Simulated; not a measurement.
## Nudged elastic band run: ClH$_{6}$NSi$_{2}$

The input (input.yaml):

```yaml
crystal:
  periodic: [false, false, false]
  atoms:
    - { symbol: "N", position_ang: [-0.471119, 1.658998, -0.475981] }
    - { symbol: Si, position_ang: [-0.07902, 0.024725, -0.844305] }
    - { symbol: Si, position_ang: [0.679206, -1.032328, 1.098103] }
    - { symbol: Cl, position_ang: [-1.7011, -1.149189, -1.503003] }
    - { symbol: H, position_ang: [-1.047261, 1.869603, 0.334424] }
    - { symbol: H, position_ang: [-0.663593, 2.315477, -1.228418] }
    - { symbol: H, position_ang: [0.88724, 0.049506, -1.976116] }
    - { symbol: H, position_ang: [0.915835, -2.484632, 0.844048] }
    - { symbol: H, position_ang: [-0.377643, -0.893249, 2.148384] }
    - { symbol: H, position_ang: [1.940555, -0.410112, 1.605764] }
basis:
  gaussian: { orbitals: def2-SVP }
hamiltonian:
  xc: r2scan
  dispersion: d4
neb:
  order_check: false
  images: 8
  f_tol: 0.05
  max_iterations: 60
  initial_path: idpp
  climbing: false
  final_atoms:
    - { symbol: "N", position_ang: [-0.10894084, 1.66946008, -0.64355484] }
    - { symbol: Si, position_ang: [-0.28525126, -0.03515626, -0.79420866] }
    - { symbol: Si, position_ang: [0.6377316, -1.07162511, 1.08787321] }
    - { symbol: Cl, position_ang: [-2.27902025, -0.71799111, -0.86355311] }
    - { symbol: H, position_ang: [-0.37627152, 2.13286896, 0.22069637] }
    - { symbol: H, position_ang: [-0.30130111, 2.26964307, -1.44167434] }
    - { symbol: H, position_ang: [0.32184885, -0.42497053, -2.09623918] }
    - { symbol: H, position_ang: [2.10692959, -0.81203147, 1.19178731] }
    - { symbol: H, position_ang: [0.4006605, -2.5451074, 1.03683178] }
    - { symbol: H, position_ang: [-0.03328557, -0.51629123, 2.30494145] }
```

Command:

```bash
$ dft run input.yaml --threads 2 --pin off --max-ram 3072MiB --backend cpu --events-out ev --progress --plain --runs-dir out
```

Output, in part (warnings, iteration lines, the closing report on the highest movable image, with atoms numbered from 0):

```
NEB end point (image 0): max|allowed force component| = 9.223e-3 eV/Å (the criterion of neb.relax_end_points is 1.000e-2)
NEB end point (image 9): max|allowed force component| = 1.281e-2 eV/Å (the criterion of neb.relax_end_points is 1.000e-2)
NEB iter   1: max|band force component| = 1.072e0 eV/Å  barrier→ = 0.1303 eV  barrier← = 0.1302 eV  Δτ_max = 0.1432 Å  (265 SCF iters)
NEB iter   2: max|band force component| = 1.941e-1 eV/Å  barrier→ = 0.0731 eV  barrier← = 0.0731 eV  Δτ_max = 0.0597 Å  (223 SCF iters)
NEB iter   3: max|band force component| = 9.560e-2 eV/Å  barrier→ = 0.0565 eV  barrier← = 0.0565 eV  Δτ_max = 0.0237 Å  (229 SCF iters)
NEB iter   4: max|band force component| = 5.135e-2 eV/Å  barrier→ = 0.0549 eV  barrier← = 0.0549 eV  Δτ_max = 0.0201 Å  (228 SCF iters)
NEB iter   5: max|band force component| = 3.707e-2 eV/Å  barrier→ = 0.0545 eV  barrier← = 0.0544 eV  Δτ_max = 0.0000 Å  (435 SCF iters)
Total energy: -29854.51661759 eV, -1097.1332495784 hartree
Atom 0 at     0.187757     1.657866    -0.688175 Å, force    -0.016550    -0.027238     0.010764 eV/Å
Atom 1 at    -0.280708     0.004874    -0.793752 Å, force     0.003039     0.012646    -0.003195 eV/Å
Atom 2 at     0.418912    -1.135112     1.140345 Å, force    -0.008226    -0.005699     0.005778 eV/Å
Atom 3 at    -2.355415    -0.326216    -0.954086 Å, force     0.001367     0.000720    -0.009095 eV/Å
Atom 4 at     0.019114     2.179001     0.167788 Å, force     0.003418     0.006464    -0.004445 eV/Å
Atom 5 at     0.077715     2.261329    -1.499486 Å, force     0.001618     0.007102     0.005140 eV/Å
Atom 6 at     0.293248    -0.527659    -2.060012 Å, force     0.006235    -0.002639     0.002928 eV/Å
Atom 7 at     1.152279    -2.381989     0.761873 Å, force    -0.002401    -0.002273    -0.003981 eV/Å
Atom 8 at    -0.764488    -1.506099     1.972771 Å, force     0.003091     0.005282     0.006591 eV/Å
Atom 9 at     1.334686    -0.277196     1.955634 Å, force     0.008409     0.005634    -0.010486 eV/Å
Dipole moment:     0.242272     0.366441     0.033918 e Å
```

The run converged. No image climbed, so the highest image needn't sit at the top of the path.

Final band (atoms are numbered from 1 in the order of the input):

| image | path coordinate (Å) | energy (eV) | dihedral Cl4–Si2–Si3–H8 (°) |
| --- | --- | --- | --- |
| 0 | 0.00 | 0.000 | 52 |
| 1 | 0.48 | 0.007 | 65 |
| 2 | 0.96 | 0.023 | 78 |
| 3 | 1.44 | 0.042 | 91 |
| 4 | 1.93 | 0.054 | 105 |
| 5 | 2.41 | 0.054 | 119 |
| 6 | 2.89 | 0.041 | 133 |
| 7 | 3.37 | 0.022 | 147 |
| 8 | 3.85 | 0.006 | 160 |
| 9 | 4.34 | 0.000 | 173 |

Run time: 110 s on 2 threads of AMD EPYC 7B13 (Zen 3), on a shared host, peak memory 0.18 GiB.
